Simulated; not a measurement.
Initial-state core-level shifts of the curium ion Cm2+ when its valence configuration changes from [Rn] 5f8. Method: scalar-relativistic Kohn-Sham, PBE, spin-polarised, spherical densities, finite nucleus; open shells are filled with parallel spins first (spin-orbit coupling, left out, can overturn this in heavy ions); Fermi nuclear charge, rms radius 5.8153 fm; computed with a radial shooting solver on a logarithmic mesh with Libxc functionals. Shifts are changes of the shell-averaged eigenvalues in eV (positive: less bound); the change of the density at the nucleus, which sets a Mossbauer isomer shift, is in e/bohr^3, on a base of 9.65e+06.

valence,4s,4d,4f,6s,density at nucleus
5f7 7s1,-6.733,-6.726,-6.755,-4.921,+449.4
5f7 6d1,-5.080,-5.070,-5.103,-3.189,+106.5
5f6 6d2,-10.943,-10.914,-10.990,-6.692,+238.3
5f7 6d0.5 7s0.5,-5.898,-5.890,-5.920,-4.048,+275.6
5f7.5 7p0.5,-3.994,-3.991,-4.004,-3.176,+56.3
5f6 7p2,-17.462,-17.435,-17.502,-13.233,+274.5
5f7 7p1,-8.200,-8.193,-8.220,-6.414,+118.7

Timing: 8 timed runs behind this needed 0.39 to 0.61 s of wall time each (median 0.47 s), on one thread (processor not recorded).
